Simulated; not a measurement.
Question: These are the eigenvalues of the occupied orbitals of an atom or ion with whole-number occupations (hartree). Calculated with a radial shooting solver on a logarithmic mesh with Libxc functionals: Dirac Kohn-Sham, exchange-only PBE, spin-unpolarised, spherical densities, finite nucleus; Fermi nuclear charge, rms radius of each element as measured or else 0.836 A^(1/3) + 0.57 fm.

1s1/2: -4814.043
2s1/2: -992.3973
2p1/2: -962.8222
2p3/2: -788.6224
3s1/2: -324.0734
3p1/2: -310.6231
3p3/2: -269.2263
3d3/2: -248.2334
3d5/2: -240.0065
4s1/2: -144.9085
4p1/2: -138.8217
4p3/2: -125.5840
4d3/2: -116.2047
4d5/2: -113.5846

Which element is it, and in what charge state? The configuration may be excited. Open shells, if any, fill j = l - 1/2 first.

Answer: Z = 96, curium, charge +52: Cm52+ in [Kr] 4d8. The list shows which subshells hold electrons but not how many an open one holds; the 1s level, -4814 hartree, gives Z - s = 98.1 by -(Z - s)^2/2, which with screening and relativity narrows Z to a few neighbours, and the depths of the outer levels then fix element, charge and occupations together.

Timing: the run behind this took 0.09 s of wall time on one thread (processor not recorded).
